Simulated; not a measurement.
Values are calculated unless marked as measured or tabulated.
Correlation energies from several functionals, in hartree. Species: Br2+ [Ar] 3d10 4s2 4p3; He [He]; Cd [Kr] 4d10 5s2. Level of theory: non-relativistic Kohn-Sham, PBE, spin-polarised, spherical densities, point nucleus (a radial shooting solver on a logarithmic mesh with Libxc functionals). Every spin shell is full or empty, so the densities are truly spherical. Functionals are evaluated on that one density, not self-consistently.

\begin{tabular}{lrrr}
functional & Br2+ & He & Cd \\ \hline
PW92 & -3.0374 & -0.11173 & -4.5509 \\
VWN5 & -3.0520 & -0.11212 & -4.5708 \\
Chachiyo & -2.9919 & -0.10869 & -4.4898 \\
PBE & -1.6090 & -0.041064 & -2.5342 \\
PBEsol & -1.8425 & -0.051601 & -2.8705 \\
OP (B88) & -1.5432 & -0.051122 & -2.3502 \\
SCAN & -1.6145 & -0.037704 & -2.5396 \\
r2SCAN & -1.6274 & -0.037704 & -2.5549 \\
B95 & -1.9432 & -0.041619 & -3.0775 \\
\end{tabular}

Cost: 3 timed runs behind this needed 0.12 to 0.31 s of wall time each, on one thread (processor not recorded).
